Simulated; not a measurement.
Reactions of `FCC[SiH2]Cl`.

Calculated with an electronic-structure code (gas phase, PBE0-D4/def2-TZVP geometries, no zero-point term in ΔE). CCSD(T)/CBS adds triple-zeta CCSD(T) − MP2 to the extrapolated MP2 energy (def2 sets, frozen cores). This one scheme is used for every species. Functionals use def2-TZVPP. One conformer a species, not always the lowest.

| reaction | CCSD(T)/CBS(def2) (eV) |
| --- | --- |
| `FCC[SiH2]Cl` + `C[SiH2]C` → `C[SiH2]C[SiH2]Cl` + `CCF` | -0.16 |
| `FCC[SiH2]Cl` + `C[SiH3]` → `C[SiH2][SiH2]Cl` + `CCF` | -0.01 |
| `FCC[SiH2]Cl` + `C=N` → `C=NCF` + `C[SiH2]Cl` | -0.14 |
| `FCC[SiH2]Cl` + `N[SiH2]N` → `N[SiH2]N[SiH2]Cl` + `CCF` | ? |

Task: Fill in the missing values. (Estimate.)

Result: Computed: `FCC[SiH2]Cl` + `N[SiH2]N` → `N[SiH2]N[SiH2]Cl` + `CCF`: -0.80 eV.

Largest T1 diagnostic: 0.012, for `C=NCF`.

Wall-clock times of runs on species here: PBE0-D4/def2-TZVP vibrational analysis (8 runs), 11 s to 7.8 min each. They ran on 2 to 4 threads of AMD EPYC 7R13 or Arm Neoverse V2 (where recorded). Some shared hosts; development build.
